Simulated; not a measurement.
Program: an electronic-structure code. Geometries: PBE0-D4/def2-TZVP. ΔE: electronic, gas phase. CCSD(T)/CBS is the MP2 limit (def2-TZVPP, def2-QZVPP) plus CCSD(T) − MP2 in def2-TZVPP, frozen cores. This one scheme is used for every species. DFT in def2-TZVPP. B3LYP here is the variant with VWN-RPA as its local correlation; programs differ in this. Each species was taken in one conformer, which may not be the lowest.

Reaction (cleavage of the B–Si bond): `CB[SiH]1C[SiH2]1` + `C=N` → `C=NBC` + `C1[SiH2][SiH2]1`

| level | ΔE (kcal/mol) |
| --- | --- |
| PBE-D4 | -16.7 |
| r2SCAN-D4 | -19.3 |
| B3LYP-D4 | -22.3 |
| ωB97X-V | -21.2 |
| PBE | -18.2 |
| SCS-MP2/def2-QZVPP | -19.0 |
| MP2/CBS(def2) | -16.4 |
| CCSD/CBS(def2) | -20.0 |

Task: What does CCSD(T)/CBS give? (Best estimate.)

Result: The calculation gave: -17.6 kcal/mol. The listed levels differ from it by 0.9, -1.7, -4.7, -3.6, -0.6, -1.4, 1.2, -2.4 kcal/mol.

Largest T1 diagnostic among the species: 0.014.

In def2-TZVPP, CCSD(T) changes the Hartree–Fock value by +14.8 kcal/mol (the triples alone add +2.5 kcal/mol) and MP2 changes it by +15.9 kcal/mol. The D4 term adds +2.4 kcal/mol with B3LYP and +1.3 kcal/mol with PBE0; it sums over pairs of atoms, weighted by their polarisabilities, and B3LYP, whose exchange is more repulsive, gets the larger term. From PBE to PBE0 (25 % exact exchange), in def2-TZVPP and without D4, ΔE moves by −0.9 kcal/mol.

CCSD(T)/CBS has its own doubt, a few kJ/mol and more with outer-core shells, so smaller differences from it don't rank the levels.

Wall times of runs on species here (5 to 14 atoms): PBE-D4/def2-TZVPP single point (4 runs), 1.2 to 3.7 s each on 2 to 4 threads; PBE0-D4/def2-TZVP vibrational analysis (3 runs), 11 to 73 s each on 2 threads. They ran on various AMD EPYC, Arm Neoverse and Intel Xeon processors (where recorded). Some hosts were shared, so the times are rough. The program was a development build.
